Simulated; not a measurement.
Predict a relaxed structure of fac-La(sacac)3 (C₁₅H₂₁LaO₃S₃), charge 0, singlet, at PBE-D4/def2-SVP.


```xyz
43

La   -0.146   -0.031    0.086
S     0.544    1.552   -2.301
C    -0.797    1.963   -3.284
C    -0.424    2.660   -4.575
C    -2.168    1.748   -3.048
C    -2.799    1.153   -1.928
C    -4.309    1.089   -1.877
O    -2.182    0.659   -0.921
H    -1.312    2.997   -5.144
H     0.228    3.532   -4.367
H     0.171    1.975   -5.214
H    -2.851    2.116   -3.828
H    -4.791    1.502   -2.782
H    -4.668    1.648   -0.987
H    -4.629    0.036   -1.738
S     2.471    1.135    0.773
C     2.461    2.100    2.188
C     3.773    2.803    2.463
C     1.418    2.313    3.109
C     0.110    1.769    3.118
C    -0.822    2.105    4.260
O    -0.360    0.987    2.220
H     3.769    3.342    3.431
H     4.609    2.075    2.455
H     3.988    3.530    1.652
H     1.656    2.972    3.958
H    -0.375    2.798    4.996
H    -1.120    1.169    4.776
H    -1.754    2.551    3.855
S     1.767   -1.754   -1.344
C     1.680   -3.409   -0.914
C     2.751   -4.268   -1.554
C     0.761   -4.059   -0.070
C    -0.345   -3.518    0.632
C    -1.230   -4.439    1.440
O    -0.673   -2.280    0.631
H     2.611   -5.346   -1.339
H     2.764   -4.113   -2.651
H     3.751   -3.959   -1.186
H     0.901   -5.145    0.045
H    -0.896   -5.493    1.417
H    -2.269   -4.378    1.055
H    -1.263   -4.088    2.492
```
Point group C3 (tolerance 0.1 Å). The metal has 6 neighbours: S 2.95 Å, O 2.37 Å, S 2.95 Å, O 2.37 Å, S 2.94 Å, O 2.37 Å. This is one stationary point.

In the def2 sets La takes a core potential; there is no spin–orbit coupling. Single mean-field runs in def2-SVP are fitted with def2-universal-jkfit.

Cost: the PBE-D4/def2-SVP relaxation behind this (43 atoms in its input) took 2.9 min of wall time on one NVIDIA H100 GPU, with 2 threads of AMD EPYC 7R13. Launch command: `dft run in.yaml --threads 2 --pin off --events-out ev --progress --plain --max-ram 32768MiB --backend cuda --devices 0, --max-vram 18GiB`. The host and GPU were shared, and the program was a development build.
